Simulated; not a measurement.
Ionisation ladder of neodymium, from Nd to Nd21+. Each ion is in the ground configuration listed by NIST, and IE = E(next ion) - E(this ion). Method: scalar-relativistic Kohn-Sham, PBEsol, spin-polarised, spherical densities, finite nucleus; open shells are filled with parallel spins first (spin-orbit coupling, left out, can overturn this in heavy ions); Fermi nuclear charge, rms radius 4.9123 fm; computed with a radial shooting solver on a logarithmic mesh with Libxc functionals.

Nd: configuration [Xe] 4f4 6s2; E (hartree) -9620.0372; IE, Delta-SCF (eV) 5.445; <r> HOMO (bohr) 1.10; IE, NIST (eV) 5.525; kind exp.; error (eV) -0.080
Nd+: configuration [Xe] 4f4 6s1; E (hartree) -9619.8371; IE, Delta-SCF (eV) 10.993; <r> HOMO (bohr) 1.09; IE, NIST (eV) 10.78; kind semi-emp.; error (eV) +0.210
Nd2+: configuration [Xe] 4f4; E (hartree) -9619.4331; IE, Delta-SCF (eV) 23.412; <r> HOMO (bohr) 1.07; IE, NIST (eV) 22.09; kind semi-emp.; error (eV) +1.322
Nd3+: configuration [Xe] 4f3; E (hartree) -9618.5727; IE, Delta-SCF (eV) 40.999; <r> HOMO (bohr) 0.964; IE, NIST (eV) 40.60; kind semi-emp.; error (eV) +0.399
Nd4+: configuration [Xe] 4f2; E (hartree) -9617.0661; IE, Delta-SCF (eV) 68.738; <r> HOMO (bohr) 0.896
Nd5+: configuration [Kr] 4d10 4f2 5s2 5p5; E (hartree) -9614.5400; IE, Delta-SCF (eV) 82.023; <r> HOMO (bohr) 0.880; IE, NIST (eV) 84; kind theory; error (eV) -1.977
Nd6+: configuration [Kr] 4d10 4f2 5s2 5p4; E (hartree) -9611.5257; IE, Delta-SCF (eV) 95.457; <r> HOMO (bohr) 0.865; IE, NIST (eV) 99; kind theory; error (eV) -3.543
Nd7+: configuration [Kr] 4d10 4f2 5s2 5p3; E (hartree) -9608.0178; IE, Delta-SCF (eV) 114.29; <r> HOMO (bohr) 0.852; IE, NIST (eV) 114; kind theory; error (eV) +0.3
Nd8+: configuration [Kr] 4d10 4f2 5s2 5p2; E (hartree) -9603.8176; IE, Delta-SCF (eV) 129.13; <r> HOMO (bohr) 0.835; IE, NIST (eV) 136; kind theory; error (eV) -6.9
Nd9+: configuration [Kr] 4d10 4f2 5s2 5p1; E (hartree) -9599.0723; IE, Delta-SCF (eV) 144.05; <r> HOMO (bohr) 0.819; IE, NIST (eV) 152; kind theory; error (eV) -7.9
Nd10+: configuration [Kr] 4d10 4f2 5s2; E (hartree) -9593.7784; IE, Delta-SCF (eV) 166.48; <r> HOMO (bohr) 0.803; IE, NIST (eV) 168; kind theory; error (eV) -1.5
Nd11+: configuration [Kr] 4d10 4f1 5s2; E (hartree) -9587.6603; IE, Delta-SCF (eV) 193.55; <r> HOMO (bohr) 0.771; IE, NIST (eV) 195; kind theory; error (eV) -1.4
Nd12+: configuration [Kr] 4d10 5s2; E (hartree) -9580.5474; IE, Delta-SCF (eV) 225.37; <r> HOMO (bohr) 1.22; IE, NIST (eV) 221; kind theory; error (eV) +4.4
Nd13+: configuration [Kr] 4d10 5s1; E (hartree) -9572.2652; IE, Delta-SCF (eV) 244.74; <r> HOMO (bohr) 1.20; IE, NIST (eV) 243.0; kind semi-emp.; error (eV) +1.7
Nd14+: configuration [Kr] 4d10; E (hartree) -9563.2713; IE, Delta-SCF (eV) 391.13; <r> HOMO (bohr) 0.665; IE, NIST (eV) 389; kind theory; error (eV) +2.1
Nd15+: configuration [Kr] 4d9; E (hartree) -9548.8976; IE, Delta-SCF (eV) 423.40; <r> HOMO (bohr) 0.656; IE, NIST (eV) 420; kind theory; error (eV) +3.4
Nd16+: configuration [Kr] 4d8; E (hartree) -9533.3379; IE, Delta-SCF (eV) 456.24; <r> HOMO (bohr) 0.647; IE, NIST (eV) 453; kind theory; error (eV) +3.2
Nd17+: configuration [Kr] 4d7; E (hartree) -9516.5714; IE, Delta-SCF (eV) 489.60; <r> HOMO (bohr) 0.639; IE, NIST (eV) 489; kind theory; error (eV) +0.6
Nd18+: configuration [Kr] 4d6; E (hartree) -9498.5788; IE, Delta-SCF (eV) 523.42; <r> HOMO (bohr) 0.631; IE, NIST (eV) 522; kind theory; error (eV) +1.4
Nd19+: configuration [Kr] 4d5; E (hartree) -9479.3436; IE, Delta-SCF (eV) 567.07; <r> HOMO (bohr) 0.621; IE, NIST (eV) 562; kind theory; error (eV) +5.1
Nd20+: configuration [Kr] 4d4; E (hartree) -9458.5041; IE, Delta-SCF (eV) 602.89; <r> HOMO (bohr) 0.614; IE, NIST (eV) 602; kind theory; error (eV) +0.9
Nd21+: configuration [Kr] 4d3; E (hartree) -9436.3484; IE, Delta-SCF (eV) 639.22; <r> HOMO (bohr) 0.606; IE, NIST (eV) 638; kind theory; error (eV) +1.2

Reference values: NIST Atomic Spectra Database (exp. = measured, semi-emp. = semi-empirical, theory = theoretical value adopted there). Errors are taken from the NIST values before rounding. The ionisation energy per charge of the ion left behind rises most, in proportion, at Nd14+ ([Kr] 4d10), from 17.481 to 26.075 eV. Against the entries that are not theoretical the mean signed error is +1.6 % and the largest +6.0 %. Open shells are spherical and high-spin; term and fine-structure splittings are not resolved. Spin-orbit splitting is averaged out at the scalar-relativistic level. No tabulated value is given for the 4+ ions of Nd, Pm and Eu to Yb, where it belongs to another shell than the one emptied here.

Run times: 23 timed runs behind this took 0.2 to 5.8 s of wall time each (median 0.28 s), on one thread (processor not recorded).
